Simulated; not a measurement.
Results of a calculation; reference values are marked as such.
The nitrogen ion N3+, 4 electrons, occupied as [He] 2s2.

Level of theory: non-relativistic Kohn-Sham, PBE, spin-unpolarised, spherical densities, point nucleus (a radial shooting solver on a logarithmic mesh with Libxc functionals).

Energy parts (hartree):
total: -51.13047
kinetic: 51.04164
electron-nucleus: -111.43933
Hartree: 14.44365
exchange-correlation: -5.17643

Orbitals (lengths in bohr, moments of r in powers of bohr):
orbital  occ.  eigenvalue (hartree)     <r>
1s          2             -16.55864  0.2291
2s          2              -2.50195   1.106

The highest occupied level is 2s at -68.081 eV. Virial ratio -V/T = 2.00174.

Time and hardware: the run behind this took 0.03 s on one thread of Arm Neoverse V2. The host was shared, so the time is rough.
